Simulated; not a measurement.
C2H3FOSi, SMILES `C#C[SiH](O)F`. The species carries charge 0 and has multiplicity 1.

```xyz
8

C     2.065    0.482    0.339
C     0.925    0.283    0.000
Si   -0.809    0.020   -0.485
O    -1.696   -0.483    0.780
F    -0.799   -1.072   -1.642
H     3.075    0.657    0.634
H    -1.443    1.239   -1.007
H    -1.319   -1.126    1.382
```

(1) What are the harmonic wavenumbers in cm⁻¹ at PBE0-D4/def2-TZVP (finite differences of forces, unscaled)? (Best estimate.)

(2) Is this a minimum?

(3) Give the ideal-gas thermochemistry at 298.15 K and 1 bar (rigid rotor, harmonic oscillator; point group C1, symmetry number 1).

(4) Rotational constants (cm⁻¹)?

Results:

(1) The program gave: 129, 165, 234, 310, 381, 412, 632, 741, 745, 783, 842, 875, 896, 978, 2170, 2311, 3463, 3924.

(2) Yes, all 18 modes are real.

(3) Zero-point energy 119.6 kJ/mol; H(298) − E = 138.6 kJ/mol; entropy 326.9 J/(mol·K), of which translation 165.0, rotation 110.4, vibration 51.6; G(298) − E = 41.2 kJ/mol.

(4) 0.2236, 0.09827, 0.07528.

Wall-clock times of runs on this molecule (8 atoms): PBE0-D4/def2-TZVP relaxation, 39 s; PBE0-D4/def2-TZVP vibrational analysis, 2.5 min. They ran on 2 threads of Arm Neoverse V1. The hosts were shared with other jobs. The program was a development build.
